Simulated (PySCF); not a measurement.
A mixed set of molecules. Level of theory: PySCF, TDDFT wB97X-D/def2-SVPD, vertical, gas phase, core orbitals frozen in the response. Geometries: GFN2-xTB; one conformer of each isolated species. Triplets are in the Tamm–Dancoff approximation. 'Strongest' means the level of largest summed f among the lowest 8 singlets; it needn't be the same kind of state in each.

Question: Rank by computed lowest triplet energy, lowest first.
A. `[SiH3]Oc1cncnn1`
B. `ClC(Cl)Cl`
C. `P(P1C(=C1)C=C)(C)C`
D. `C=C[C@@H]1C[P@]1(=O)CO`
E. `CCC[C@@H](C)F`

Answer: A (2.71 eV), C (2.88 eV), D (4.43 eV), B (6.03 eV), E (9.00 eV).

| SMILES | T1 (eV) | gap (eV) | HOMO (eV) | f (strongest) | first f ≥ 0.01 (nm) | S1 mainly |
| --- | --- | --- | --- | --- | --- | --- |
| [SiH3]Oc1cncnn1 | 2.71 | 8.62 | -9.00 | 0.20 | 241 | H→L (99%) |
| C=CC1=CP1P(C)C | 2.88 | 7.87 | -7.58 | 0.21 | 316 | H→L (95%) |
| C=C[C@@H]1C[P@]1(=O)CO | 4.43 | 10.30 | -8.99 | 0.14 | 202 | H→L (88%) |
| ClC(Cl)Cl | 6.03 | 11.64 | -10.87 | 0.03 | 174 | H→L (92%) |
| CCC[C@@H](C)F | 9.00 | 13.25 | -10.80 | 0.15 | 136 | H→L (87%) |

H and L stand for HOMO and LUMO.

Cost: 5 timed runs behind this (TDDFT wB97X-D/def2-SVPD; inputs of 5 to 18 atoms) took 7.7 s to 3.5 min of wall time each (median 62 s), on one thread of Arm Neoverse N1 or Arm Neoverse V2 (where recorded). Some hosts were shared with other jobs.
